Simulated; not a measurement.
Born–Oppenheimer molecular dynamics of C₂H₁₀OSi (14 atoms, charge 0, multiplicity 1). It starts at the highest image of a converged band. Of that band: Neighbouring images differ by up to 2.7 eV, so the band resolves the path poorly. A vibrational analysis at the climbing image gives one clearly imaginary mode, 1409i cm⁻¹: a first-order saddle point.

Computed with an electronic-structure code, RKS B3LYP-D4/def2-SVP.

```json
{"ensemble": "NVE (velocity Verlet)", "time step": "0.5 fs", "steps asked": "200", "starting velocities drawn for": "300 K", "seed": "11704"}
```

First frame:

```xyz
14
Properties=species:S:1:pos:R:3
Si 0.029 1.020 0.526
C 1.012 -0.945 0.784
O -0.111 0.728 -1.138
C -1.061 -0.107 -1.736
H 0.971 2.156 0.427
H -1.406 0.971 0.930
H 0.732 0.045 1.669
H 0.374 1.008 2.198
H 1.472 -1.439 1.659
H 1.781 -0.815 0.011
H 0.202 -1.591 0.421
H -0.668 -1.132 -1.886
H -1.335 0.291 -2.728
H -1.993 -0.189 -1.138
```

(1) How far do the bonds stretch over the last three quarters of this one trajectory? (Pairs bonded in most of those frames.)

Answers

(1) 
| bond | mean (Å) | spread (Å) | shortest | longest |
| --- | --- | --- | --- | --- |
| Si1–C2 | 1.902 | 0.131 | 1.73 | 2.12 |
| Si1–O3 | 1.679 | 0.030 | 1.58 | 1.72 |
| Si1–H5 | 1.494 | 0.018 | 1.46 | 1.52 |
| Si1–H6 | 1.507 | 0.010 | 1.49 | 1.53 |
| C2–H9 | 1.107 | 0.035 | 1.05 | 1.17 |
| C2–H10 | 1.104 | 0.023 | 1.07 | 1.14 |
| C2–H11 | 1.103 | 0.023 | 1.07 | 1.14 |
| O3–C4 | 1.413 | 0.017 | 1.39 | 1.45 |
| C4–H12 | 1.113 | 0.037 | 1.06 | 1.17 |
| C4–H13 | 1.104 | 0.021 | 1.07 | 1.14 |
| C4–H14 | 1.109 | 0.019 | 1.08 | 1.14 |
| H7–H8 | 0.783 | 0.075 | 0.67 | 0.88 |

Mean temperature of the second half: 1553 K. The conserved energy stayed within 0.47 meV per atom of its start (net change -0.25 meV per atom), so the integration is sound. The system heated up, since it started high on the potential surface and ran downhill. A run of 0.1 ps of so small a system gives no equilibrium averages. The orbitals stay closed-shell, which can raise the energy where a bond breaks towards radicals; this wasn't checked here.

Time of the run: 8 min on 2 threads of Arm Neoverse V1, with other jobs on the host, peak memory 0.24 GiB.
